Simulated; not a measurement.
Molecule: SnH₂, net charge 2, singlet state. 
Structure (B3LYP-D3(BJ)/def2-TZVP minimum search):
```
Sn
H 1 2.4750
H 2 0.7746 1 81.00
```
Charge +2, spin multiplicity 1.

Parts of the frozen-core correlation energy in def2-SVP (hartree). Frozen orbitals: 9; correlated occupied orbitals by spin: 2 and 2; virtual: 25 and 25. Spin-orbit coupling is left out. Past Kr the def2 sets carry scalar-relativistic core potentials.

```
term                            value
-------------------------  ----------
reference (HF)             -213.72102
MP2 opposite-spin                 [?]
MP2 same-spin                     [?]
CCSD correlation                  [?]
(T)                          -0.00031
CCSDT minus CCSD(T)          -0.00008
CCSDT(Q) minus CCSD(T)       -0.00009
T1 diagnostic                   0.004
largest doubles amplitude       0.076
```

Task: What belongs in the gaps?

Result: 
- MP2 opposite-spin, value: -0.04963
- MP2 same-spin, value: -0.00105
- CCSD correlation, value: -0.06928
